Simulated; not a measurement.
The numbers below are computed, except where a source is named.
Q: The mean radii <r> (bohr) of the occupied orbitals of an atom or ion are listed with their occupations. Level of theory: scalar-relativistic Kohn-Sham, PBE, spin-polarised, spherical densities, finite nucleus; Fermi nuclear charge, rms radius of each element as measured or else 0.836 A^(1/3) + 0.57 fm (a radial shooting solver on a logarithmic mesh with Libxc functionals).

| orbital | occ. | <r> |
|---|---|---|
| 1s up | 1 | 0.01504 |
| 1s down | 1 | 0.01504 |
| 2s up | 1 | 0.06318 |
| 2s down | 1 | 0.06318 |
| 2p up | 3 | 0.05790 |
| 2p down | 3 | 0.05790 |
| 3s up | 1 | 0.1608 |
| 3s down | 1 | 0.1608 |
| 3p up | 3 | 0.1627 |
| 3p down | 3 | 0.1627 |
| 3d up | 5 | 0.1469 |
| 3d down | 5 | 0.1468 |
| 4s up | 1 | 0.3202 |
| 4s down | 1 | 0.3202 |
| 4p up | 3 | 0.3317 |
| 4p down | 1 | 0.3318 |

Name the element and its charge. Open shells, if any, are filled with parallel spins first.

A: Z = 86, radon, charge +52: Rn52+ in [Ar] 3d10 4s2 4p4. The 1s radius gives Z: for a bare nucleus <r> = (2 gamma + 1)/(2Z) with gamma = sqrt(1 - (Z/c)^2), 0.01487 bohr for Z = 86, and screening makes it slightly larger (0.01504 here). The occupations add up to 34, and the charge is Z minus that.

The run behind this took 0.22 s of wall time on one thread (processor not recorded).
